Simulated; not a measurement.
Values are calculated unless marked as measured or tabulated.
All-electron atom: Am26+ in [Xe] 4f14 5d1.

Code: a radial shooting solver on a logarithmic mesh with Libxc functionals. Model: scalar-relativistic Kohn-Sham, PBEsol, spin-polarised, spherical densities, finite nucleus; open shells are filled with parallel spins first (spin-orbit coupling, left out, can overturn this in heavy ions); Fermi nuclear charge, rms radius 5.9048 fm.

Energy parts (hartree):
| part | energy |
|---|---|
| total | -30094.4301 |
| kinetic | 35878.6496 |
| electron-nucleus | -74879.3652 |
| Hartree | 9372.3570 |
| exchange-correlation | -466.0715 |

Orbitals (lengths in bohr, moments of r in powers of bohr; <r^-3> diverges for s and p1/2):
| orbital | occ. | eigenvalue (hartree) | <1/r> | <r^-3> | <r^4> |
|---|---|---|---|---|---|
| 1s up | 1 | -4632.032 | 129.9 | - | 1.651e-07 |
| 1s down | 1 | -4632.032 | 129.9 | - | 1.651e-07 |
| 2s up | 1 | -897.2773 | 30.66 | - | 0.00002223 |
| 2s down | 1 | -897.2656 | 30.66 | - | 0.00002223 |
| 2p up | 3 | -741.9692 | 25.17 | 54490 | 0.00002088 |
| 2p down | 3 | -741.9590 | 25.17 | 54490 | 0.00002088 |
| 3s up | 1 | -247.1393 | 11.28 | - | 0.0007801 |
| 3s down | 1 | -247.1337 | 11.28 | - | 0.0007801 |
| 3p up | 3 | -204.3141 | 9.747 | 13410 | 0.0009510 |
| 3p down | 3 | -204.3080 | 9.747 | 13410 | 0.0009509 |
| 3d up | 5 | -168.9189 | 9.010 | 1448 | 0.0007354 |
| 3d down | 5 | -168.9098 | 9.010 | 1448 | 0.0007354 |
| 4s up | 1 | -81.71266 | 4.958 | - | 0.01522 |
| 4s down | 1 | -81.70180 | 4.958 | - | 0.01522 |
| 4p up | 3 | -67.64162 | 4.336 | 3636 | 0.02122 |
| 4p down | 3 | -67.63097 | 4.336 | 3636 | 0.02120 |
| 4d up | 5 | -54.12305 | 3.929 | 362.7 | 0.02578 |
| 4d down | 5 | -54.11023 | 3.929 | 362.7 | 0.02574 |
| 4f up | 7 | -40.08820 | 3.607 | 83.41 | 0.02624 |
| 4f down | 7 | -40.07459 | 3.608 | 83.45 | 0.02617 |
| 5s up | 1 | -35.38352 | 2.387 | - | 0.2125 |
| 5s down | 1 | -35.32304 | 2.391 | - | 0.2119 |
| 5p up | 3 | -30.48400 | 2.118 | 1078 | 0.3073 |
| 5p down | 3 | -30.41435 | 2.120 | 1081 | 0.3069 |
| 5d up | 1 | -25.36162 | 1.895 | 103.6 | 0.4412 |
| 5d down | 0 | -25.28830 | 1.896 | 103.8 | 0.4414 |
| 6s up | 0 | -19.77022 | 1.380 | - | 1.755 |
| 6s down | 0 | -19.72216 | 1.378 | - | 1.760 |
| 6p up | 0 | -17.60426 | 1.252 | 456.8 | 2.456 |
| 6p down | 0 | -17.56238 | 1.251 | 455.5 | 2.463 |

The highest occupied level is 5d up at -690.12 eV. The density falls to 0.001 e/bohr^3 at r = 1.53 bohr. Spin moment in Bohr magnetons: 1. For comparison, the ionisation energy in NIST's Atomic Spectra Database is 711 eV (theoretical). In exact Kohn-Sham theory the highest level is minus the ionisation energy; the functional's error, spin-orbit coupling or QED terms that a run lacks, the filling of open shells and the uncertainty of a tabulated value can all part the two.

The calculation behind this needed 0.26 s of wall time on one thread (processor not recorded).
